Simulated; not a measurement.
Problem. Ds, 110 electrons, occupied as [Rn] 5f14 6d9 7s1 (a chosen configuration; the ground configuration is not known). All-electron calculation, Dirac Kohn-Sham, PBE, spin-unpolarised, spherical densities, point nucleus; open shells fill j = l - 1/2 first. Program: a radial shooting solver on a logarithmic mesh with Libxc functionals. Some entries of the table are withheld. Estimate them.

orbital  occ.  eigenvalue (Ry)  <r> (bohr)  <r^2> (bohr^2)
1s1/2       2        -13486.14     0.01008       0.0001481
2s1/2       2        -2715.851     0.04145        0.002115
2p1/2       2        -2628.474     0.03247             (1)
2p3/2       4        -1905.740     0.04557             (2)
3s1/2       2        -722.8154      0.1098         0.01398
3p1/2       2        -684.1963      0.1020         0.01232
3p3/2       4        -510.0902      0.1253         0.01832
3d3/2       4        -455.5832      0.1069         0.01343
3d5/2       6        -425.3315      0.1133         0.01495
4s1/2       2        -203.7365      0.2359             (3)
4p1/2       2        -185.7032      0.2322         0.06165
4p3/2       4        -136.4816      0.2751         0.08602
4d3/2       4        -110.1337      0.2667         0.08194
4d5/2       6        -102.0801      0.2782         0.08891
4f5/2       6        -67.45973      0.2577         0.07673
4f7/2       8        -65.10954      0.2631         0.07981
5s1/2       2        -51.42156      0.4690          0.2463
5p1/2       2        -43.61771      0.4788          0.2578
5p3/2       4        -29.76673      0.5641          0.3573
5d3/2       4        -18.88464      0.5998          0.4079
5d5/2       6        -16.91596      0.6259          0.4439
6s1/2       2         -8.68583      0.9742           1.058
6p1/2       2              (4)       1.051           1.238
5f5/2       6         -4.23402      0.7452          0.6493
5f7/2       8         -3.84088      0.7639          0.6830
6p3/2       4              (5)       1.300           1.898
7s1/2       1         -0.59677       2.642           7.955
6d3/2       4         -0.52765         (6)           4.013
6d5/2       5         -0.35192         (7)           4.982

Solution. 
(1) 2p1/2 <r^2> (bohr^2): 0.001384
(2) 2p3/2 <r^2> (bohr^2): 0.002538
(3) 4s1/2 <r^2> (bohr^2): 0.06307
(4) 6p1/2 eigenvalue (Ry): -6.01284
(5) 6p3/2 eigenvalue (Ry): -3.31684
(6) 6d3/2 <r> (bohr): 1.843
(7) 6d5/2 <r> (bohr): 2.038

Cost: the run behind this took 0.23 s of wall time on one thread of Arm Neoverse V2. The host was shared with other jobs, which can slow a run.
